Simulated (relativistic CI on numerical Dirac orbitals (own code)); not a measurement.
Po VIII: computed level list

Computed by Dirac-Coulomb-Breit CI, orbitals from a KLI potential per configuration, a model potential for QED, unscaled Slater integrals (own radial code, finite nucleus).

Configurations in the expansion (outside the closed core [Kr] 4d10 4f14): 5s2.5p6.5d9, 5s2.5p6.5d8.6s, 5s2.5p6.5d8.5f, 5s2.5p6.5d8.6p, 5s2.5p5.5d10, 5s2.5p6.5d7.6s.6p, 5s2.5p6.5d8.5g, 5s2.5p6.5d8.6d, 5s2.5p6.5d7.5f.6s, 5s2.5p6.5d8.7s, 5s2.5p6.5d8.7p, 5s2.5p5.5d9.5f, 5s.5p6.5d10, 5s2.5p6.5d8.6f, 5s2.5p6.5d8.8p, 5s2.5p5.5d9.5g, 5s2.5p6.5d8.7f, 5s2.5p6.5d7.5g.6p, 5s2.5p5.5d9.6s, 5s2.5p6.5d8.8f, 5s.5p6.5d9.5f, 5s2.5p5.5d9.6d, 5s2.5p5.5d9.7s, 5s2.5p5.5d9.8s, 5s.5p6.5d9.6p, 5s.5p6.5d9.7p, 5s2.5p6.5d7.6s2, 5s2.5p6.5d6.5f.6s2, 5s2.5p6.5d6.6s2.6p, 5s2.5p6.5d6.5g.6s2, 5s2.5p6.5d6.6s2.6d. Double excitations out of closed p, d and f shells are left out; levels of such configurations are missing from the list, as are those of other unlisted configurations, and high levels can miss mixing partners.

The lowest level is 5s2.5p6.5d9 2D_5/2, with 99 % of that term; Hund's rules for 5s2.5p6.5d9 give 2D with J = 5/2, in agreement.

```tsv
No.	Configuration	Term	J	E (eV)	%	Landé g	Lifetime (s)
1	5s2.5p6.5d9	2D	5/2	0.0000	99	1.200	
2	5s2.5p6.5d9	2D	3/2	3.6487	100	0.799	2.43e-03
3	5d8(3F).6s	4F	9/2	27.4250	95	1.321	6.69e-04
4	5d8(3F).6s	4F	7/2	28.5601	50	1.172	2.22e-05
5	5d8(1D).6s	2D	5/2	29.3172	43	1.340	4.81e-05
6	5d8(1D).6s	2D	3/2	29.6701	51	0.856	2.41e-05
7	5d8(3F).6s	4F	5/2	31.2920	74	1.064	6.59e-05
8	5d8(3F).6s	4F	7/2	31.4097	49	1.183	1.41e-05
9	5d8(3P).6s	4P	1/2	31.9314	73	2.425	4.60e-05
10	5d8(3P).6s	4P	3/2	32.6185	61	1.298	7.80e-05
11	5d8(3F).6s	2F	5/2	32.9021	43	1.205	1.39e-05
12	5d8(3P).6s	2P	3/2	33.6304	48	1.261	1.07e-05
13	5d8(1G).6s	2G	9/2	34.0146	95	1.122	1.59e-05
14	5d8(1G).6s	2G	7/2	34.1684	90	0.913	1.92e-05
15	5d8(3P).6s	2P	1/2	34.4185	82	0.979	6.27e-06
16	5d8(1D).6s	2D	3/2	36.0225	46	0.849	1.24e-05
17	5d8(1D).6s	2D	5/2	36.2060	39	1.075	1.11e-05
18	5d8(1S).6s	2S	1/2	40.5739	73	1.933	8.36e-06
19	5d8(3F).6p	4D°	7/2	40.7586	58	1.320	5.16e-10
20	5d8(3F).6p	2G°	9/2	41.2637	40	1.169	5.32e-10
21	5d8(1D).6p	2D°	3/2	42.2700	35	1.215	5.01e-10
22	5d8(1D).6p	2F°	5/2	42.4337	37	1.073	5.14e-10
23	5d8(3F).6p	4D°	5/2	44.3885	39	1.117	2.61e-10
24	5d8(3F).6p	4G°	7/2	44.4236	60	1.020	4.35e-10
25	5d8(1S).6p	2P°	1/2	44.7176	47	0.748	5.03e-10
26	5d8(3P).6p	4D°	3/2	45.4940	40	1.181	3.45e-10
27	5d8(3P).6p	4P°	1/2	45.9470	60	1.800	5.46e-10
28	5d8(3F).6p	4G°	5/2	45.9993	26	1.067	1.33e-10
29	5d8(3F).6p	4G°	11/2	46.4681	92	1.260	1.73e-10
30	5d8(3P).6p	4D°	3/2	46.8201	36	1.236	1.38e-10
31	5d8(1G).6p	2H°	9/2	46.8939	61	1.053	3.17e-10
32	5d8(3F).6p	2F°	7/2	46.9123	46	1.181	2.70e-10
33	5d8(3F).6p	2G°	9/2	47.2034	43	1.159	2.26e-10
34	5d8(3F).6p	2D°	5/2	47.5683	69	1.174	4.64e-11
35	5d8(1G).6p	2F°	7/2	47.6143	78	1.151	3.49e-11
36	5d8(1D).6p	2D°	5/2	48.2268	51	1.217	4.14e-11
37	5d8(1D).6p	2F°	7/2	48.6963	51	1.193	1.32e-10
38	5d8(3F).6p	4G°	5/2	48.8198	36	0.905	1.66e-10
39	5d8(3P).6p	2P°	3/2	48.9093	37	1.170	3.30e-11
40	5d8(1D).6p	2P°	1/2	49.0289	50	0.795	1.59e-10
41	5d8(1D).6p	2P°	3/2	49.7325	46	0.972	5.51e-11
42	5d8(3F).6p	4G°	9/2	50.0538	64	1.166	1.80e-10
43	5d8(3F).6p	2F°	5/2	50.2536	33	1.149	1.19e-10
44	5d8(3F).6p	4F°	7/2	50.4684	54	1.155	1.08e-10
45	5d8(3F).6p	2D°	3/2	51.0829	65	0.953	3.22e-11
```

Energies count from the lowest computed level; ° marks odd parity; lifetimes are radiative, by E1, M1, E2 decay to levels of this space only. Percentages are summed over parent terms; the parents shown are those of the largest component, closed shells are left out there.

The mean weight of the leading LS term, summed over parents, in these 45 levels is 57 %, and that of the leading jj configuration (from the same eigenvectors) 86 %, so jj coupling describes them better and the LS labels are nominal.

At this charge configurations can still be misplaced by up to about 7 % of their energy. Levels and lines within the n = 5 or 6 shells can be off by up to 10 % or somewhat more, and those that change n by about 2 %, since core polarisation is missing. Levels that differ in their count of f electrons can be misplaced by several ten thousand cm⁻¹, since the correlation energy of f electrons is missing or only estimated; rates across such gaps can be off by orders of magnitude.

LS names give the leading component of a level, which can be under half, so a name can repeat, a term be missing and a line seem to break the LS rules.

The calculation behind this took 6.3 s of wall time on one thread of Arm Neoverse V1. The host was shared with other jobs.
